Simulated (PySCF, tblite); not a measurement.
Isomers of C7H9O2P, one GFN2-xTB conformer each. Single-point energies are computed at PBE0/pcSseg-1 (PySCF, gas phase, no added dispersion term), electronic only.

Question: Rank them by PBE0/pcSseg-1 energy, lowest first (kcal/mol).
A. `[CH2:1]=[CH:2][P:3]([CH2:4][OH:5])[c:6]1[cH:7][cH:8][cH:9][o:10]1` with C1–C2–P3–C4 -151°, C2–P3–C4–O5 -49°, P3–C4–O5–H -68°, C2–P3–C6–C7 -50°
B. `[CH3:1][P@:2](=[O:3])([OH:4])[c:5]1[cH:6][cH:7][cH:8][cH:9][cH:10]1` with C1–P2–O4–H 138°, C1–P2–C5–C6 -114°
C. `[CH3:1][C@@H:2]1[CH2:3][P@@:4]1(=[O:5])[c:6]1[cH:7][cH:8][o:9][cH:10]1` with C3–P4–C6–C7 28°
D. `[CH3:1][C@@H:2]1[CH2:3][P@:4]1(=[O:5])[c:6]1[cH:7][cH:8][cH:9][o:10]1` with C3–P4–C6–C7 158°
E. `[O:1]=[P:2]1([c:3]2[cH:4][cH:5][cH:6][o:7]2)[CH2:8][CH2:9][CH2:10]1` with O1–P2–C3–C4 178°, O1–P2–C8–C9 133°, P2–C8–C9–C10 -16°, C8–C9–C10–P2 16°, O1–P2–C10–C9 -133°
F. `[CH2:1]=[CH:2][C:3]1=[C:4]([CH3:5])[P@:6]1(=[O:7])[C:8]([CH3:9])=[O:10]` with C1–C2–C3–C4 -178°, C4–P6–C8–C9 156°

Answer: B (0.0), E (53.4), C (64.8), D (66.4), A (80.1), F (87.1).

As drawn, the lowest has an aromatic ring and an O–H bond, which the highest lacks; the highest has a three-membered ring, a C=O bond and a C=C bond outside aromatic rings, which the lowest lacks. Neighbours under 2.5 kcal/mol apart (C[C@@H]1C[P@@]1(=O)c1ccoc1 and C[C@@H]1C[P@]1(=O)c1ccco1) can change places with a better method, another conformer or zero-point energy. GFN2-xTB itself gives, in the same order: 0.0, 32.2, 51.9, 52.8, 87.4, 98.3. Both levels put the same isomer lowest; measured from each level's own lowest isomer, the values differ by up to 21.2 kcal/mol (O=P1(c2ccco2)CCC1: 32.2 against 53.4).

Question: Which frontier levels, dipoles and rotational constants go with these structures?

Answer: 
```tsv
SMILES	HOMO (eV, PBE0/pcSseg-1)	LUMO (eV)	dipole (D)	A, B, C (MHz)
C[P@](=O)(O)c1ccccc1	-7.72	-0.92	2.92	2409, 783.1, 696.2
O=P1(c2ccco2)CCC1	-7.06	-0.59	4.64	2328, 883.8, 724.2
C[C@@H]1C[P@@]1(=O)c1ccoc1	-6.82	-0.39	4.08	2718, 724.1, 632.4
C[C@@H]1C[P@]1(=O)c1ccco1	-6.72	-0.80	4.09	1987, 944.0, 718.3
C=CP(CO)c1ccco1	-6.23	-0.39	1.45	1704, 958.0, 718.3
C=CC1=C(C)[P@]1(=O)C(C)=O	-7.11	-1.71	1.86	1384, 873.6, 773.0
```

Question: What happens when harmonic zero-point energies from GFN2-xTB frequencies are added?

Answer: 
```
                    SMILES  ZPE (kcal/mol)  electronic (kcal/mol)  with ZPE (kcal/mol)
      C[P@](=O)(O)c1ccccc1            89.5                    0.0                  0.0
         O=P1(c2ccco2)CCC1            91.3                   53.4                 55.2
C[C@@H]1C[P@@]1(=O)c1ccoc1            90.5                   64.8                 65.8
 C[C@@H]1C[P@]1(=O)c1ccco1            90.5                   66.4                 67.4
           C=CP(CO)c1ccco1            89.0                   80.1                 79.5
 C=CC1=C(C)[P@]1(=O)C(C)=O            87.3                   87.1                 84.9
```

The zero-point energies span 4.0 kcal/mol. The order is unchanged.

Wall-clock times with 19 atoms in the input, where recorded: PBE0/pcSseg-1 NMR shielding in PySCF (6 runs), 48 s to 3.1 min each. They ran on one thread of Arm Neoverse V1 (where recorded). Each time covers all that its run computed. Some hosts were shared, so the times are rough.
